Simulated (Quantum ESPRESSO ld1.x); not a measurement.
The numbers below are computed, except where a source is named.
Q: Pa66+, configuration [Ar] 3d7 (the NIST ground configuration). Level of theory: Dirac Kohn-Sham, revPBE, spin-unpolarised, spherical densities, point nucleus; open shells fill j = l - 1/2 first (ld1.x of Quantum ESPRESSO 7.5).

Spin-orbit splittings of the eigenvalues, e(l+1/2) - e(l-1/2), with zeta = 2 splitting/(2l+1) and mean radii in bohr:

shell  occ.  splitting (eV)  zeta (eV)  <r> j=l-1/2  <r> j=l+1/2
2p        6            3659       2439      0.04640      0.05638
3p        6           908.7      605.8       0.1357       0.1518
3d        7               ?          ?       0.1301       0.1349

Estimate the 3d splitting.

A: 191.8 eV (zeta = 76.74 eV).

Cost: the calculation behind this took 1.3 s of wall time on one thread (processor not recorded).
